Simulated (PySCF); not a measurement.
# One reagent, a row of partners

Four-centre ligand exchange: HF meets different compounds of Si. Each row is one chosen step, not always the lowest open to these reactants.

Gas-phase electronic energies, without zero-point energy, by CCSD(T) at an estimated basis limit (MP2 extrapolated from triple and quadruple zeta, plus CCSD(T) − MP2 in triple zeta); PySCF 2.14 with density fitting (its default auxiliary sets; JK sets also for MP2 and CCSD(T)), def2-TZVPP and QZVPP, frozen cores, on PBE0-D4/def2-TZVP structures. Extrapolation: Hartree–Fock as exp(−7.88 √X), correlation as X^−2.97. All energies, in eV, count from the separated reactants, without counterpoise correction; the start and end structures are the complexes reached by relaxing down from the saddle, and deeper ones may exist. Brackets give SMILES, or, where every atom is bracketed, only which atoms are joined. Steps whose reference was doubtful or whose search ended elsewhere are left out.

| reactants | products | broken | formed | start structure | saddle | end structure | saddle by PBE0-D4/TZ |
| --- | --- | --- | --- | --- | --- | --- | --- |
| CH₆OSi ([CH3][O][SiH3]) + HF | CH₅FOSi ([CH3][O][SiH2][F]) + H₂ | F–H, H–Si | F–Si, H–H | -0.099 | ? | -1.421 | 1.037 |
| SiH₃Cl ([SiH3][Cl]) + HF | SiH₂ClF ([F][SiH2][Cl]) + H₂ | F–H, H–Si | F–Si, H–H | -0.141 | 1.501 | -1.247 | 1.295 |
| SiH₄ + HF | SiH₃F ([F][SiH3]) + H₂ | F–H, H–Si | F–Si, H–H | -0.053 | 1.481 | -1.105 | 1.295 |
| Si₂H₆ ([SiH3][SiH3]) + HF | Si₂H₅F ([F][SiH2][SiH3]) + H₂ | F–H, H–Si | F–Si, H–H | -0.073 | 1.496 | -1.017 | 1.312 |

Question: What is the height of the saddle for CH₆OSi ([CH3][O][SiH3]) + HF? (To be estimated.)

Answer: Computed: 1.224 eV relative to the separated reactants, the lowest of the series; above its start structure the barrier is 1.224 − (-0.099) ≈ 1.323 eV.

Question: How do the PBE0-D4 saddles lie against the coupled-cluster estimate?

Answer: All lower, by 0.184 to 0.205 eV.

No T1 diagnostic of these runs exceeds 0.015.

For scale, one of the runs: CCSD(T)/def2-TZVPP, 233 basis functions, launched by `OMP_NUM_THREADS=4 python run.py`. Time: 15 min of wall clock on 4 CPU threads of an Arm Neoverse V2; the host was shared. Peak host memory: 4.5 GiB.
